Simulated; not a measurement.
Species: P2+. Configuration: [Ne] 3s2 3p1. Method: scalar-relativistic Kohn-Sham, AM05, spin-polarised, spherical densities, finite nucleus; open shells are filled with parallel spins first; Fermi nuclear charge, rms radius 3.1889 fm; computed with a radial shooting solver on a logarithmic mesh with Libxc functionals.

Local quantities along the radius. ELF = 1/(1 + alpha^2) is the electron localisation function; alpha = (tau - tau_W)/tau_unif compares the Pauli kinetic energy density with that of the uniform gas (summed over spins); -r V(r) is the screened charge that the Kohn-Sham potential of spin up presents (atomic units); s = |grad rho|/(2 (3 pi^2)^(1/3) rho^(4/3)) is the reduced gradient. tau is taken from the large components.

r (bohr)    ELF    alpha  -r V(r)       s
0.005533  1.000  0.01005    14.78  0.4189
0.00709   1.000  0.01064    14.71  0.4194
0.009086  1.000  0.01148    14.63  0.4231
0.01174   1.000  0.01274    14.52  0.4304
0.01504   1.000  0.01456    14.38  0.4415
0.01943   1.000  0.01741    14.20  0.4583
0.0249    1.000  0.02181    13.98  0.4810
0.0319    0.999  0.02916    13.70  0.5123
0.04121   0.998  0.04293    13.34  0.5570
0.05281   0.995  0.06948    12.93  0.6164
0.06768   0.984   0.1277    12.43  0.6960
0.08742   0.929   0.2773    11.82  0.7979
0.112     0.700   0.6541    11.13  0.8836
0.1436    0.330    1.425    10.35  0.8410
0.1854    0.218    1.896    9.459  0.5508
0.2376    0.396    1.235    8.563  0.3138
0.307     0.712   0.6363    7.570  0.3223
0.3934    0.847   0.4255    6.607  0.4540
0.5041    0.863   0.3984    5.715  0.6559
0.6512    0.740   0.5933    4.906  0.9663
0.8344    0.269    1.648    4.221   1.272
1.069     0.092    3.147    3.669  0.8991
1.381     0.479    1.044    3.386  0.5024
1.77      0.881   0.3674    3.129  0.7811
2.268     0.869   0.3875    2.852   1.369
2.93      0.624   0.7760    2.569   2.582
3.755     0.161    2.285    2.370   5.432
4.85      0.009    10.63    2.238   14.31
6.215     0.000    75.65    2.150   47.38

On this mesh the ELF has minima near r = 0.19, 1.1 bohr, which separate the shells, and maxima near 0.45 (0.87), 2.0 (0.90).

Cost: the calculation behind this took 0.1 s on one thread of Arm Neoverse V2. The host was shared with other jobs, which can slow a run.
